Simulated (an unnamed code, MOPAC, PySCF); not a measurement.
Complex: H2O (SMILES O) (first 3 atoms) with C3H6O (SMILES CC(C)=O); geometry from B3LYP-D3(BJ)/def2-TZVP, rigid monomers moved along the line of their centres of mass till H2···O7 is 3.38 Å.
(charge 0, multiplicity 1):
```xyz
13

O     -0.717     0.585     0.451
H     -0.625    -0.067     1.168
H     -0.588     0.095    -0.366
C      0.703     0.974     4.980
C      0.542    -0.515     5.148
C      0.900    -1.092     6.495
O      0.139    -1.228     4.251
H      1.648     1.311     5.411
H      0.636     1.258     3.932
H     -0.095     1.475     5.537
H      0.596    -2.134     6.553
H      1.981    -1.020     6.641
H      0.434    -0.516     7.297
```

Interaction energies are E(AB) − E(A) − E(B) at the monomers' geometry in the complex; basis-set methods are counterpoise corrected. Rows marked so take none.

Correlated levels freeze the cores. Rows in 3-21G, 6-31G*, STO-3G carry no dispersion term and start afresh at each structure (6-31G* with six Cartesian d functions). MP2/6-31G* freezes PySCF's default core. The state that AM1, PM3 reach isn't checked.

Codes used: unnamed code (Gaussian orbitals); MOPAC for AM1, PM3 (differences of heats of formation); PySCF for 3-21G rows, 6-31G* rows, STO-3G rows, the dispersion terms. Values without a source in brackets are computed.

Other levels give for the interaction energy: PBE/def2-TZVPPD -1.83; B3LYP/def2-TZVPPD -1.65; B3LYP-D3(BJ)/def2-TZVPPD -1.97; wB97M-V/def2-TZVPPD -1.99; CCSD(T)/aug-cc-pVDZ -1.91 kcal/mol.

Question: What do these common cheap choices give for the same quantity: AM1, PM3, HF/STO-3G (no counterpoise), HF/6-31G* (no counterpoise), BP86/6-31G* (no counterpoise), B3LYP/3-21G (no counterpoise), M06-2X/6-31G* (no counterpoise), MP2/6-31G*?

Answer: AM1 -0.98; PM3 -1.01; HF/STO-3G (no counterpoise) -0.81; HF/6-31G* (no counterpoise) -2.20; BP86/6-31G* (no counterpoise) -1.83; B3LYP/3-21G (no counterpoise) -1.80; M06-2X/6-31G* (no counterpoise) -2.21; MP2/6-31G* -1.76 kcal/mol. They span -2.21 to -0.81 kcal/mol.

The unnamed code is a quantum-chemistry and plane-wave program.
